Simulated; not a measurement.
Results of a calculation; reference values are marked as such.
Initial-state core-level shifts of neutral berkelium when its valence configuration changes from [Rn] 5f9 7s2. Level of theory: scalar-relativistic Kohn-Sham, PBE, spin-polarised, spherical densities, finite nucleus; open shells are filled with parallel spins first (spin-orbit coupling, left out, can overturn this in heavy ions); Fermi nuclear charge, rms radius 5.82 fm (estimated from 0.836 A^(1/3) + 0.57 fm) (a radial shooting solver on a logarithmic mesh with Libxc functionals). Shifts are changes of the shell-averaged eigenvalues in eV (positive: less bound); the change of the density at the nucleus, which sets a Mossbauer isomer shift, is in e/bohr^3, on a base of 1.055e+07.

valence                  3s      3p      4s      4p  density at nucleus
5f8.5 7s2 7p0.5      -3.802  -3.802  -3.792  -3.789                +116
5f7.5 6d1 7s2 7p0.5  -9.228  -9.228  -9.172  -9.158                +300
5f9 7s1 7p1          -1.488  -1.488  -1.491  -1.491                -172
5f9.5 7s1 7p0.5      +1.825  +1.826  +1.821  +1.819                -241
5f8 7s1 7p2          -9.099  -9.099  -9.072  -9.065                  +3
5f8 6d1 7s1 7p1      -6.535  -6.536  -6.507  -6.498                 -22
5f7.5 6d1.5 7s1 7p1  -9.201  -9.202  -9.147  -9.132                 +60

Cost: 8 timed runs behind this took 0.45 to 0.65 s of wall time each (median 0.48 s), on one thread (processor not recorded).
